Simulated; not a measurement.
Reaction (substitution at a C–N bond): `CC(C)(C)[NH][In]([Cl])[Cl]` + `[Li][OH]` → `[Li][O]C(C)(C)C` + `[NH2][In]([Cl])[Cl]`

Isolated molecules relaxed with PBE0-D4/def2-TZVP; ΔE leaves out vibrations. CCSD(T)/CBS adds triple-zeta CCSD(T) − MP2 to the extrapolated MP2 energy (def2 sets, frozen cores). Functionals use def2-TZVPP. Elements past krypton have def2 core potentials. For In, Li outer-core shells are correlated without core-valence functions, which leaves a few kJ/mol of doubt a bond. One conformer a species, not always the lowest.

```
                     species  PBE-QIDH energy (Eh)
`CC(C)(C)[NH][In]([Cl])[Cl]`           -1323.01109
                  `[Li][OH]`             -83.30375
           `[Li][O]C(C)(C)C`            -240.39716
       `[NH2][In]([Cl])[Cl]`           -1165.91770
```

(1) Work out ΔE.

Largest T1 diagnostic among the species: 0.013.

Answers

(1) ΔE = (-240.39716) + (-1165.91770) − (-1323.01109) − (-83.30375) = -0.00002 Eh = -0.1 kJ/mol. CCSD(T)/CBS gives +8.4 kJ/mol.

The D4 term adds +12.9 kJ/mol with B3LYP and +7.7 kJ/mol with PBE0; it sums over pairs of atoms, weighted by their polarisabilities, and B3LYP, whose exchange is more repulsive, gets the larger term. In def2-TZVPP, CCSD(T) changes the Hartree–Fock value by +25.6 kJ/mol (the triples alone add +2.8 kJ/mol) and MP2 changes it by +34.1 kJ/mol.

B3LYP here is the variant with VWN-RPA as its local correlation; programs differ in this.

Wall-clock times of runs on species here (3 to 18 atoms): PBE0-D4/def2-TZVPP single point (4 runs), 0.51 to 12 s each on 2 to 5 threads, plus one NVIDIA H100 GPU for one of the runs; PBE0-D4/def2-TZVP vibrational analysis (3 runs), 5.5 s to 3.9 min each on 2 to 4 threads. They ran on AMD EPYC 7B13 or AMD EPYC 7R13 (where recorded). Some hosts and some GPUs were shared with other jobs. The program was a development build.
